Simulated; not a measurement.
Computed with an electronic-structure code on PBE0-D4/def2-TZVP structures; ΔE is electronic, products minus reactants. CCSD(T)/CBS is the MP2 limit (def2-TZVPP, def2-QZVPP) plus CCSD(T) − MP2 in def2-TZVPP, frozen cores. This one scheme is used for every species. DFT in def2-TZVPP. B3LYP here is the variant with VWN-RPA as its local correlation; programs differ in this. One conformer a species, not always the lowest. Close contacts that the SMILES don't draw, and that count in the energies: O···B 1.65 Å in `BC(O)OC`.

Reaction (substitution at a C–C bond): `BCC(B)O` + CH₃OH → `BC(O)OC` + `BC`

`BCC(B)O`:

```xyz
13

B    -1.148   -1.533   -0.017
C    -0.245   -0.417    0.571
C     0.135    0.745   -0.389
B     1.207    1.472    0.459
O     0.640    0.259   -1.615
H    -1.402   -1.610   -1.188
H    -1.600   -2.371    0.709
H     0.666   -0.968    0.875
H    -0.667   -0.055    1.517
H    -0.770    1.349   -0.549
H     2.369    1.263    0.269
H     0.856    2.148    1.382
H    -0.041   -0.281   -2.026
```

CH₃OH:

Z-matrix (Å, degrees):
```
C
O 1 1.409
H 1 1.097 2 112.4
H 1 1.090 2 107.0 3 -118.5
H 1 1.097 2 112.4 3 123.0
H 2 0.959 1 108.5 3 -61.6
```

`BC(O)OC`:

Cartesian coordinates in Å:
```
B -1.475 1.007 0.594
C -0.079 0.361 0.439
O -0.816 0.757 -0.900
O 0.114 -0.962 0.494
C 1.237 -1.439 -0.225
H -2.425 0.299 0.737
H -1.533 2.177 0.847
H 0.848 0.943 0.455
H -0.445 1.583 -1.229
H 1.356 -2.491 0.030
H 1.076 -1.343 -1.302
H 2.142 -0.891 0.060
```

`BC`:

Z-matrix (Å, degrees):
```
C
B 1 1.548
H 1 1.091 2 115.2
H 1 1.105 2 103.3 3 -114.8
H 1 1.091 2 115.2 3 130.4
H 2 1.199 1 120.9 3 -157.0
H 2 1.199 1 120.9 3 26.7
```

```json
{"level": "r2SCAN-D4", "ΔE (kcal/mol)": "-5.4"}
{"level": "PBE0-D4", "ΔE (kcal/mol)": "-3.1"}
{"level": "B2PLYP", "ΔE (kcal/mol)": "-3.3"}
{"level": "PBE", "ΔE (kcal/mol)": "-6.3"}
{"level": "B3LYP", "ΔE (kcal/mol)": "-3.6"}
{"level": "CCSD/def2-TZVPP", "ΔE (kcal/mol)": "-0.9"}
{"level": "MP2/def2-QZVPP", "ΔE (kcal/mol)": "-1.4"}
{"level": "MP2/CBS(def2)", "ΔE (kcal/mol)": "-0.9"}
```

**Question.** What does CCSD(T)/CBS give? (Estimate.)

**Answer.** The calculation gave: -1.0 kcal/mol. The listed levels differ from it by -4.4, -2.1, -2.3, -5.3, -2.6, 0.1, -0.4, 0.1 kcal/mol.

Largest T1 diagnostic among the species: 0.013.

From PBE to PBE0 (25 % exact exchange), in def2-TZVPP and without D4, ΔE moves by +2.8 kcal/mol. In def2-TZVPP, CCSD(T) changes the Hartree–Fock value by −5.9 kcal/mol (the triples alone add −1.6 kcal/mol) and MP2 changes it by −5.8 kcal/mol.

CCSD(T)/CBS has its own doubt, a few kJ/mol and more with outer-core shells, so smaller differences from it don't rank the levels.

Wall times of runs on species here (6 to 13 atoms): PBE0-D4/def2-TZVPP single point (4 runs), 1.2 to 2.6 s each on 2 to 4 threads; r2SCAN-D4/def2-TZVPP single point (4 runs), 1.9 to 4.6 s each on 2 to 4 threads; MP2/def2-QZVPP single point (2 runs), 19 to 25 s each on 4 threads; PBE0-D4/def2-TZVP vibrational analysis (3 runs), 29 s to 2.4 min each on 2 to 4 threads; CCSD(T)/def2-QZVPP single point (2 runs), 6.5 to 87 s each on 2 threads, plus one NVIDIA H100 GPU for one of the runs; CCSD(T)/def2-TZVPP single point (4 runs), 6.5 s to 2.9 min each on 2 to 4 threads. The processor was Arm Neoverse V2 (where recorded). Some hosts and some GPUs were shared, and the program was a development build.
